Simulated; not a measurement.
All values below come from PBE0-D3(BJ)/def2-TZVP. In this run the bonds changed from the drawn structure [SiH2]=[Si]1C[SiH2]1. No frequencies were computed at this level; a stability line speaks of the orbitals, not of the geometry.

Input:
```yaml
crystal:
  periodic: [false, false, false]
  atoms:
    - { symbol: Si, position_ang: [2.173584, 0.25963, -0.051481] }
    - { symbol: Si, position_ang: [0.447488, -1.208685, 0.4286] }
    - { symbol: C, position_ang: [-1.10682, -0.786233, -0.320262] }
    - { symbol: Si, position_ang: [-1.508734, 0.700745, 0.550862] }
    - { symbol: H, position_ang: [3.48524, -0.424677, -0.19908] }
    - { symbol: H, position_ang: [1.847842, 1.270197, -1.091445] }
    - { symbol: H, position_ang: [-1.86548, -1.565619, -0.212296] }
    - { symbol: H, position_ang: [-1.052034, -0.653171, -1.404117] }
    - { symbol: H, position_ang: [-1.778801, 0.532775, 1.999418] }
    - { symbol: H, position_ang: [-0.642285, 1.87504, 0.299802] }
basis:
  gaussian: { orbitals: def2-tzvp }
hamiltonian:
  xc: pbe0
  dispersion: d3bj
relax:
  max_steps: 150
```

Output:

```
[...]
mean field evaluation 4: about -24752.1620 eV, gradient 1.3e1 eV
mean field evaluation 8: about -24752.8642 eV, gradient 1.5e-1 eV
mean field evaluation 16: about -24752.9597 eV, gradient 1.3e-3 eV
mean field -24752.95968707 eV, -909.6544903413 hartree, gradient 5.3e-5 eV, S^2 0.000000; 0 other end points of the search recorded, 0 dependent functions left out
reference -24752.95972138 eV, -909.6544916019 hartree; 27, 27 occupied and 151, 151 virtual orbitals, 1248 factors
relax step   1: F+E_penalty+E_count = -24753.24072143 eV  Δ(F+E_penalty+E_count) = +0.000e0 eV  max|allowed force component| = 3.725e0 eV/Å  Δτ_max = 0.0000 Å  (34 SCF iters, accepted)
these checks for a lower state are left out or cut short: starts, cluster_reference, orbital_swaps, neighbouring_geometries, increment
1248 factors; their error is unknown
mean field -24753.79788544 eV, -909.6852935630 hartree, gradient 1.7e-5 eV, S^2 0.000000; 0 other end points of the search recorded, 0 dependent functions left out
reference -24753.79791976 eV, -909.6852948244 hartree; 27, 27 occupied and 151, 151 virtual orbitals, 1248 factors
relax step   2: F+E_penalty+E_count = -24754.08351638 eV  Δ(F+E_penalty+E_count) = -8.428e-1 eV  max|allowed force component| = 1.991e0 eV/Å  Δτ_max = 0.1948 Å  (42 SCF iters, accepted)
these checks for a lower state are left out or cut short: starts, cluster_reference, orbital_swaps, neighbouring_geometries, increment
1248 factors; their error is unknown
mean field evaluation 32: about -24754.2292 eV, gradient 8.7e-3 eV
mean field -24754.32264015 eV, -909.7045779429 hartree, gradient 1.5e-5 eV, S^2 0.000000; 0 other end points of the search recorded, 0 dependent functions left out
reference -24754.32267525 eV, -909.7045792330 hartree; 27, 27 occupied and 151, 151 virtual orbitals, 1248 factors
relax step   3: F+E_penalty+E_count = -24754.60642430 eV  Δ(F+E_penalty+E_count) = -5.229e-1 eV  max|allowed force component| = 1.290e0 eV/Å  Δτ_max = 0.1963 Å  (38 SCF iters, accepted)
these checks for a lower state are left out or cut short: starts, cluster_reference, orbital_swaps, neighbouring_geometries, increment
1248 factors; their error is unknown
mean field -24754.65055624 eV, -909.7166286371 hartree, gradient 1.4e-5 eV, S^2 0.000000; 0 other end points of the search recorded, 0 dependent functions left out
reference -24754.65059076 eV, -909.7166299057 hartree; 27, 27 occupied and 151, 151 virtual orbitals, 1248 factors
relax step   4: F+E_penalty+E_count = -24754.93280822 eV  Δ(F+E_penalty+E_count) = -3.264e-1 eV  max|allowed force component| = 1.145e0 eV/Å  Δτ_max = 0.1949 Å  (38 SCF iters, accepted)
these checks for a lower state are left out or cut short: starts, cluster_reference, orbital_swaps, neighbouring_geometries, increment
1248 factors; their error is unknown
mean field -24754.90641005 eV, -909.7260310913 hartree, gradient 1.6e-5 eV, S^2 0.000000; 0 other end points of the search recorded, 0 dependent functions left out
reference -24754.90644438 eV, -909.7260323526 hartree; 27, 27 occupied and 151, 151 virtual orbitals, 1248 factors
relax step   5: F+E_penalty+E_count = -24755.18812734 eV  Δ(F+E_penalty+E_count) = -2.553e-1 eV  max|allowed force component| = 4.786e-1 eV/Å  Δτ_max = 0.1949 Å  (33 SCF iters, accepted)
these checks for a lower state are left out or cut short: starts, cluster_reference, orbital_swaps, neighbouring_geometries, increment
1248 factors; their error is unknown
mean field -24755.12052805 eV, -909.7338997826 hartree, gradient 2.0e-5 eV, S^2 0.000000; 0 other end points of the search recorded, 0 dependent functions left out
reference -24755.12056233 eV, -909.7339010421 hartree; 27, 27 occupied and 151, 151 virtual orbitals, 1248 factors
relax step   6: F+E_penalty+E_count = -24755.39998921 eV  Δ(F+E_penalty+E_count) = -2.119e-1 eV  max|allowed force component| = 3.736e-1 eV/Å  Δτ_max = 0.1940 Å  (31 SCF iters, accepted)
these checks for a lower state are left out or cut short: starts, cluster_reference, orbital_swaps, neighbouring_geometries, increment
1248 factors; their error is unknown
mean field evaluation 64: about -24755.3232 eV, gradient 1.8e-3 eV
mean field -24755.32321613 eV, -909.7413484319 hartree, gradient 7.3e-6 eV, S^2 0.000000; 0 other end points of the search recorded, 0 dependent functions left out
reference -24755.32325034 eV, -909.7413496891 hartree; 27, 27 occupied and 151, 151 virtual orbitals, 1248 factors
relax step   7: F+E_penalty+E_count = -24755.59742407 eV  Δ(F+E_penalty+E_count) = -1.974e-1 eV  max|allowed force component| = 3.256e-1 eV/Å  Δτ_max = 0.1956 Å  (32 SCF iters, accepted)
these checks for a lower state are left out or cut short: starts, cluster_reference, orbital_swaps, neighbouring_geometries, increment
1248 factors; their error is unknown
mean field -24755.45908414 eV, -909.7463414893 hartree, gradient 8.6e-6 eV, S^2 0.000000; 0 other end points of the search recorded, 0 dependent functions left out
reference -24755.45911823 eV, -909.7463427420 hartree; 27, 27 occupied and 151, 151 virtual orbitals, 1248 factors
relax step   8: F+E_penalty+E_count = -24755.73284526 eV  Δ(F+E_penalty+E_count) = -1.354e-1 eV  max|allowed force component| = 3.136e-1 eV/Å  Δτ_max = 0.1951 Å  (32 SCF iters, accepted)
these checks for a lower state are left out or cut short: starts, cluster_reference, orbital_swaps, neighbouring_geometries, increment
1248 factors; their error is unknown
mean field -24755.51148385 eV, -909.7482671431 hartree, gradient 1.1e-5 eV, S^2 0.000000; 0 other end points of the search recorded, 0 dependent functions left out
reference -24755.51151781 eV, -909.7482683910 hartree; 27, 27 occupied and 151, 151 virtual orbitals, 1248 factors
relax step   9: F+E_penalty+E_count = -24755.78388112 eV  Δ(F+E_penalty+E_count) = -5.104e-2 eV  max|allowed force component| = 3.815e-1 eV/Å  Δτ_max = 0.2000 Å  (38 SCF iters, accepted)
these checks for a lower state are left out or cut short: starts, cluster_reference, orbital_swaps, neighbouring_geometries, increment
1248 factors; their error is unknown
mean field -24755.54962511 eV, -909.7496688086 hartree, gradient 6.9e-6 eV, S^2 0.000000; 0 other end points of the search recorded, 0 dependent functions left out
reference -24755.54965950 eV, -909.7496700725 hartree; 27, 27 occupied and 151, 151 virtual orbitals, 1248 factors
relax step  10: F+E_penalty+E_count = -24755.82319351 eV  Δ(F+E_penalty+E_count) = -3.931e-2 eV  max|allowed force component| = 3.258e-1 eV/Å  Δτ_max = 0.1934 Å  (33 SCF iters, accepted)
these checks for a lower state are left out or cut short: starts, cluster_reference, orbital_swaps, neighbouring_geometries, increment
1248 factors; their error is unknown
mean field -24755.56218575 eV, -909.7501304037 hartree, gradient 1.1e-5 eV, S^2 0.000000; 0 other end points of the search recorded, 0 dependent functions left out
reference -24755.56222014 eV, -909.7501316673 hartree; 27, 27 occupied and 151, 151 virtual orbitals, 1248 factors
relax step  11: F+E_penalty+E_count = -24755.83548093 eV  Δ(F+E_penalty+E_count) = -1.229e-2 eV  max|allowed force component| = 1.029e-1 eV/Å  Δτ_max = 0.0487 Å  (32 SCF iters, accepted)
these checks for a lower state are left out or cut short: starts, cluster_reference, orbital_swaps, neighbouring_geometries, increment
1248 factors; their error is unknown
mean field evaluation 96: about -24755.4658 eV, gradient 6.5e-1 eV
mean field -24755.56342000 eV, -909.7501757613 hartree, gradient 1.0e-5 eV, S^2 0.000000; 0 other end points of the search recorded, 0 dependent functions left out
reference -24755.56345437 eV, -909.7501770246 hartree; 27, 27 occupied and 151, 151 virtual orbitals, 1248 factors
relax step  12: F+E_penalty+E_count = -24755.83676762 eV  Δ(F+E_penalty+E_count) = -1.287e-3 eV  max|allowed force component| = 5.529e-2 eV/Å  Δτ_max = 0.0174 Å  (33 SCF iters, accepted)
these checks for a lower state are left out or cut short: starts, cluster_reference, orbital_swaps, neighbouring_geometries, increment
1248 factors; their error is unknown
mean field -24755.56387167 eV, -909.7501923602 hartree, gradient 1.0e-5 eV, S^2 0.000000; 0 other end points of the search recorded, 0 dependent functions left out
reference -24755.56390605 eV, -909.7501936235 hartree; 27, 27 occupied and 151, 151 virtual orbitals, 1248 factors
relax step  13: F+E_penalty+E_count = -24755.83730560 eV  Δ(F+E_penalty+E_count) = -5.380e-4 eV  max|allowed force component| = 1.491e-2 eV/Å  Δτ_max = 0.0181 Å  (34 SCF iters, accepted)
these checks for a lower state are left out or cut short: starts, cluster_reference, orbital_swaps, neighbouring_geometries, increment
1248 factors; their error is unknown
mean field -24755.56392390 eV, -909.7501942793 hartree, gradient 9.9e-6 eV, S^2 0.000000; 0 other end points of the search recorded, 0 dependent functions left out
reference -24755.56395827 eV, -909.7501955425 hartree; 27, 27 occupied and 151, 151 virtual orbitals, 1248 factors
relax step  14: F+E_penalty+E_count = -24755.83747236 eV  Δ(F+E_penalty+E_count) = -1.668e-4 eV  max|allowed force component| = 2.595e-2 eV/Å  Δτ_max = 0.0123 Å  (34 SCF iters, accepted)
these checks for a lower state are left out or cut short: starts, cluster_reference, orbital_swaps, neighbouring_geometries, increment
1248 factors; their error is unknown
mean field -24755.56399089 eV, -909.7501967413 hartree, gradient 1.0e-5 eV, S^2 0.000000; 0 other end points of the search recorded, 0 dependent functions left out
reference -24755.56402526 eV, -909.7501980042 hartree; 27, 27 occupied and 151, 151 virtual orbitals, 1248 factors
relax step  15: F+E_penalty+E_count = -24755.83768094 eV  Δ(F+E_penalty+E_count) = -2.086e-4 eV  max|allowed force component| = 3.405e-2 eV/Å  Δτ_max = 0.0220 Å  (33 SCF iters, accepted)
these checks for a lower state are left out or cut short: starts, cluster_reference, orbital_swaps, neighbouring_geometries, increment
1248 factors; their error is unknown
mean field evaluation 128: about -24755.5087 eV, gradient 3.8e-3 eV
mean field -24755.50865538 eV, -909.7481631987 hartree, gradient 2.2e-5 eV, S^2 0.000000; 0 other end points of the search recorded, 0 dependent functions left out
reference -24755.50868966 eV, -909.7481644587 hartree; 27, 27 occupied and 151, 151 virtual orbitals, 1248 factors
relax step  16: F+E_penalty+E_count = -24755.78224175 eV  Δ(F+E_penalty+E_count) = +5.544e-2 eV  max|allowed force component| = 9.941e-1 eV/Å  Δτ_max = 0.0704 Å  (32 SCF iters, rejected (line search))
these checks for a lower state are left out or cut short: starts, cluster_reference, orbital_swaps, neighbouring_geometries, increment
1248 factors; their error is unknown
mean field -24755.56406890 eV, -909.7501996081 hartree, gradient 1.1e-5 eV, S^2 0.000000; 0 other end points of the search recorded, 0 dependent functions left out
reference -24755.56410327 eV, -909.7502008713 hartree; 27, 27 occupied and 151, 151 virtual orbitals, 1248 factors
relax step  17: F+E_penalty+E_count = -24755.83789128 eV  Δ(F+E_penalty+E_count) = -2.103e-4 eV  max|allowed force component| = 1.732e-2 eV/Å  Δτ_max = 0.0338 Å  (32 SCF iters, accepted)
these checks for a lower state are left out or cut short: starts, cluster_reference, orbital_swaps, neighbouring_geometries, increment
1248 factors; their error is unknown
mean field -24755.56379139 eV, -909.7501894098 hartree, gradient 9.7e-6 eV, S^2 0.000000; 0 other end points of the search recorded, 0 dependent functions left out
reference -24755.56382573 eV, -909.7501906717 hartree; 27, 27 occupied and 151, 151 virtual orbitals, 1248 factors
relax step  18: F+E_penalty+E_count = -24755.83783440 eV  Δ(F+E_penalty+E_count) = +5.688e-5 eV  max|allowed force component| = 5.511e-2 eV/Å  Δτ_max = 0.0179 Å  (33 SCF iters, rejected (line search))
these checks for a lower state are left out or cut short: starts, cluster_reference, orbital_swaps, neighbouring_geometries, increment
1248 factors; their error is unknown
mean field -24755.56408393 eV, -909.7502001606 hartree, gradient 9.8e-6 eV, S^2 0.000000; 0 other end points of the search recorded, 0 dependent functions left out
reference -24755.56411829 eV, -909.7502014231 hartree; 27, 27 occupied and 151, 151 virtual orbitals, 1248 factors
relax step  19: F+E_penalty+E_count = -24755.83796732 eV  Δ(F+E_penalty+E_count) = -7.604e-5 eV  max|allowed force component| = 8.108e-3 eV/Å  Δτ_max = 0.0087 Å  (34 SCF iters, accepted)
1248 factors; their error is unknown
mean field evaluation 160: about -24755.4691 eV, gradient 9.4e-2 eV
mean field -24755.56408393 eV, -909.7502001606 hartree, gradient 2.2e-5 eV, S^2 0.000000; 1 other end points of the search recorded, 0 dependent functions left out
reference -24755.56411829 eV, -909.7502014231 hartree; 27, 27 occupied and 151, 151 virtual orbitals, 1248 factors
Total energy: -24755.83800168 eV, -909.7602664519 hartree
Atom 0 at     1.713281     0.107185    -0.147919 Å, force    -0.000684     0.006257    -0.004070 eV/Å
Atom 1 at     0.413955    -1.758640     0.163652 Å, force     0.000787    -0.006965     0.005338 eV/Å
Atom 2 at    -1.143934    -0.876806    -0.462984 Å, force     0.003638     0.008108    -0.007724 eV/Å
Atom 3 at    -0.540853     0.556799     0.643371 Å, force    -0.002117    -0.000068     0.001229 eV/Å
Atom 4 at     2.910740     0.262834     0.716378 Å, force    -0.004376    -0.002497    -0.002979 eV/Å
Atom 5 at     1.756356     1.099948    -1.263314 Å, force    -0.000655    -0.002235     0.004534 eV/Å
Atom 6 at    -2.066732    -1.392578    -0.203531 Å, force     0.002581    -0.000508     0.001010 eV/Å
Atom 7 at    -1.205839    -0.449789    -1.466517 Å, force    -0.000806    -0.002215     0.003244 eV/Å
Atom 8 at    -1.004560     0.603419     2.049875 Å, force     0.000891     0.000236    -0.000897 eV/Å
Atom 9 at    -0.832416     1.847629    -0.029010 Å, force     0.000742    -0.000113     0.000314 eV/Å
Dipole moment:    -0.139618     0.099175    -0.178860 e Å
```

Cost: about 3 core-minutes (a rough figure).
